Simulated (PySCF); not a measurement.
Several molecules and their computed UV-vis stick spectra, shuffled. Theory: TDDFT CAM-B3LYP/def2-SVPD, vertical, gas phase, core orbitals frozen in the response (PySCF). Geometries: PBE0-D3(BJ)/def2-SVP; one conformer of each isolated species. Triplets are in the Tamm–Dancoff approximation. Atoms past krypton carry core potentials; spin–orbit coupling is left out.

A. `CCS[C@H](C)CC`
B. `FCC12C=CC(C=C1)C=C2`
C. `[H]B([H])O`
D. `C#C[C@@H](C)[C@@H](F)/C=C/C#N`
E. `C[C]#[W]([F])([F])[F]`

Lowest singlet levels (six at most, fewer where fewer were computed) with oscillator strengths:

1. 6.16 eV (f 0.481); 6.42 eV (f 0.001); 6.47 eV (f 0.006); 6.69 eV (f 0.009); 6.77 eV (f 0.002); 6.86 eV (f 0.002); T1 3.69 eV
2. 5.08 eV (f 0.000); 5.13 eV (f 0.000); 6.28 eV (f 0.000); 6.30 eV (f 0.000); 6.39 eV (f 0.000); 6.39 eV (f 0.000); T1 3.56 eV
3. 5.46 eV (f 0.001); 6.19 eV (f 0.040); 6.44 eV (f 0.006); 6.75 eV (f 0.015); 7.09 eV (f 0.006); 7.30 eV (f 0.017); T1 5.04 eV
4. 3.50 eV (f 0.000); 3.88 eV (f 0.002 summed over 2 states); 3.92 eV (f 0.013); 4.92 eV (f 0.039 summed over 2 states); 5.29 eV (f 0.000); 5.61 eV (f 0.002 summed over 2 states) [of 10 roots; the last level is left out, as the window may have cut its degenerate partner]; T1 3.04 eV
5. 6.45 eV (f 0.000); 7.91 eV (f 0.006); 9.17 eV (f 0.014); 9.21 eV (f 0.080); 9.39 eV (f 0.053); 9.57 eV (f 0.139); T1 5.80 eV

**Question.** Which spectrum belongs to which structure?

**Answer.** 1 = D, 2 = B, 3 = A, 4 = E, 5 = C.
- A: S1 at 5.46 eV, HOMO→LUMO+1 (53%), HOMO→LUMO (15%), HOMO→LUMO+4 (14%); Löwdin shares by element: HOMO sulfur 68%, carbon 20% or more; LUMO carbon 30% or more, sulfur 22% (atoms not listed hold the other 48%); HOMO -7.56 and LUMO 1.29 eV.
- B: S1 at 5.08 eV, HOMO→LUMO (98%); Löwdin shares by element: HOMO carbon 65% or more (atoms not listed hold the other 35%); LUMO carbon 56% or more (atoms not listed hold the other 44%); HOMO -7.57 and LUMO 0.72 eV; point group Cs, 6 of its 6 listed states under f = 0.0005.
- C: S1 at 6.45 eV, HOMO→LUMO (98%); Löwdin shares by element: HOMO hydrogen 38% or more, boron 35%, oxygen 24%; LUMO boron 50%, hydrogen 25% or more, oxygen 24%; HOMO -10.36 and LUMO 0.64 eV; point group Cs, 1 of its 6 listed states under f = 0.0005.
- D: S1 at 6.16 eV, HOMO→LUMO (90%); Löwdin shares by element: HOMO carbon 50% or more, nitrogen 16% (atoms not listed hold the other 33%); LUMO carbon 66% or more, nitrogen 14% (atoms not listed hold the other 20%); HOMO -9.44 and LUMO -0.59 eV.
- E: S1 at 3.50 eV, HOMO-1/HOMO→LUMO/LUMO+1 (≥86%); for S1 the Löwdin share of tungsten is 38% in HOMO and 62% in LUMO; HOMO -8.74 and LUMO -0.58 eV; point group C3v, 2 of its 9 listed states under f = 0.0005.

A slash joins orbitals within 0.01 eV of each other, whose weights are summed (≥ marks a lower bound).

Cost: 5 timed runs behind this (TDDFT CAM-B3LYP/def2-SVPD; inputs of 5 to 21 atoms) took 2.6 s to 9 min of wall time each (median 1.9 min), on one thread (processor not recorded).
